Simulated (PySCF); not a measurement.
# Steps of a relaxation of Ho(CH3)3

Ho(CH3)3 (singlet in the valence; each metal's 4f electrons, 10 of them, lie in its core potential, out of spins and levels). PySCF 2.14.0, RKS B3LYP, Ho lcecp-1-SVP with ECP56, C def2-SVP, H def2-SVP; non-relativistic Hamiltonian with scalar-relativistic core potentials where named; density fitting; no spin-orbit coupling. Origin of the start: displaced along the imaginary mode. Columns: position (Å) and force (eV/Å). Energies are counted from the last step; some of the 18 steps are shown. Forces carry noise of the integration grid, about 0.01 to 0.03 eV/Å.

Run from Python with OMP_NUM_THREADS=2. Where DIIS fails, smearing, a level shift and second-order steps follow.
It took 100 s on 2 threads of Arm Neoverse V1, with other jobs on the host, from the converged density of the start.

```xyz
13
step 0  E = 0.127 eV
Ho    0.0000    0.0000    0.0272     0.00    0.00    0.08
C     2.3963   -0.0110   -0.0980     0.23   -0.04   -0.03
H     2.8043    0.6394   -0.9118    -0.08   -0.17    0.22
H     2.8499    0.3868    0.8466    -0.09   -0.10   -0.26
H     2.8469   -1.0241   -0.2500    -0.11    0.31    0.04
C    -1.1886    2.0807   -0.0980    -0.08    0.21   -0.03
H    -1.9559    2.1088   -0.9118     0.19    0.01    0.22
H    -1.7600    2.2747    0.8466     0.14   -0.03   -0.26
H    -0.5366    2.9775   -0.2500    -0.21   -0.25    0.04
C    -1.2076   -2.0697   -0.0980    -0.15   -0.18   -0.03
H    -0.8484   -2.7483   -0.9118    -0.11    0.16    0.22
H    -1.0900   -2.6615    0.8466    -0.04    0.13   -0.26
H    -2.3103   -1.9534   -0.2500     0.33   -0.06    0.04
```

```xyz
13
step 6  E = 0.065 eV
Ho    0.0000    0.0000    0.5243     0.00    0.00   -0.29
C     2.3443   -0.0103   -0.0811    -0.06    0.05    0.11
H     2.6030    0.6763   -0.9182    -0.09   -0.07    0.13
H     2.9672    0.3327    0.7840    -0.13   -0.05   -0.18
H     2.7567   -1.0033   -0.3638    -0.11    0.08    0.03
C    -1.1632    2.0354   -0.0811    -0.01   -0.07    0.11
H    -1.8872    1.9161   -0.9182     0.10   -0.05    0.13
H    -1.7717    2.4033    0.7840     0.11   -0.09   -0.18
H    -0.5094    2.8890   -0.3638    -0.01   -0.14    0.03
C    -1.1811   -2.0251   -0.0811     0.06    0.03    0.11
H    -0.7158   -2.5924   -0.9182    -0.01    0.11    0.13
H    -1.1955   -2.7360    0.7840     0.03    0.14   -0.18
H    -2.2473   -1.8857   -0.3638     0.12    0.06    0.03
```

```xyz
13
step 11  E = 0.016 eV
Ho    0.0000    0.0000    0.6916     0.00    0.00   -0.07
C     2.2402   -0.0064   -0.0750     0.07    0.01    0.06
H     2.4311    0.6507   -0.9463    -0.04    0.00    0.02
H     2.9076    0.3649    0.7355     0.02   -0.02   -0.06
H     2.6150   -1.0127   -0.3490    -0.02    0.01    0.01
C    -1.1146    1.9433   -0.0750    -0.05    0.06    0.05
H    -1.7791    1.7801   -0.9463     0.02   -0.04    0.02
H    -1.7698    2.3356    0.7355     0.01    0.03   -0.06
H    -0.4305    2.7710   -0.3490     0.00   -0.02    0.01
C    -1.1257   -1.9369   -0.0750    -0.03   -0.07    0.05
H    -0.6521   -2.4308   -0.9463     0.02    0.04    0.02
H    -1.1377   -2.7005    0.7355    -0.03   -0.01   -0.06
H    -2.1845   -1.7584   -0.3490     0.02    0.01    0.01
```

Where does the relaxation end?

It converges at step 17 in C3:
```xyz
13
step 17  E = 0
Ho    0.0000    0.0000    0.8014
C     2.2134   -0.0051   -0.0430
H     2.2881    0.6789   -0.9123
H     2.9823    0.3372    0.6809
H     2.5358   -1.0036   -0.3969
C    -1.1023    1.9194   -0.0430
H    -1.7320    1.6421   -0.9123
H    -1.7832    2.4142    0.6809
H    -0.3988    2.6978   -0.3969
C    -1.1111   -1.9144   -0.0430
H    -0.5561   -2.3210   -0.9123
H    -1.1992   -2.7514    0.6809
H    -2.1370   -1.6943   -0.3969
```

How did the contacts change?


| contact | start (Å) | end (Å) |
| --- | --- | --- |
| Ho1–C2 (CH3) | 2.400 | 2.369 |
| Ho1–C6 (CH3) | 2.400 | 2.369 |
| Ho1–C10 (CH3) | 2.400 | 2.369 |


An lcecp potential fixes the number of 4f electrons, so in runs with it no electron can move into or out of that shell.
